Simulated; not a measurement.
All-electron atom: Md XVIII in [Hg] 5f4. Calculated with a radial shooting solver on a logarithmic mesh with Libxc functionals: Dirac Kohn-Sham, relativistic LDA (MacDonald-Vosko exchange, VWN5 correlation), spin-unpolarised, spherical densities, finite nucleus; open shells fill j = l - 1/2 first; Fermi nuclear charge, rms radius 5.89 fm (estimated from 0.836 A^(1/3) + 0.57 fm).

Normalised radial functions P(r) = r R(r) (large component), r in bohr:

| r | 5f7/2 |
|---|---|
| 0.0007532 | 0.0000 |
| 0.0009966 | 0.0000 |
| 0.001319 | 0.0000 |
| 0.001745 | 0.0000 |
| 0.00229 | 0.0000 |
| 0.00303 | 0.0000 |
| 0.004009 | 0.0000 |
| 0.005305 | 0.0000 |
| 0.007019 | 0.0001 |
| 0.009213 | 0.0002 |
| 0.01219 | 0.0006 |
| 0.01613 | 0.0016 |
| 0.02134 | 0.0042 |
| 0.02824 | 0.0107 |
| 0.03706 | 0.0256 |
| 0.04904 | 0.0593 |
| 0.06489 | 0.1270 |
| 0.08585 | 0.2468 |
| 0.1127 | 0.4177 |
| 0.1491 | 0.6117 |
| 0.1973 | 0.7143 |
| 0.261 | 0.5708 |
| 0.3454 | 0.0988 |
| 0.4533 | -0.5572 |
| 0.5998 | -1.1126 |
| 0.7936 | -1.2388 |
| 1.05 | -0.9208 |
| 1.389 | -0.4460 |
| 1.824 | -0.1318 |
| 2.413 | -0.0188 |
| 3.193 | -0.0011 |

5f7/2 (empty): eigenvalue -324.67 eV, 1 radial node at r = 0.361 bohr, <r> = 0.814 bohr, 90 % of the charge inside 1.19 bohr.

Time and hardware: the run behind this took 0.16 s of wall time on one thread (processor not recorded).
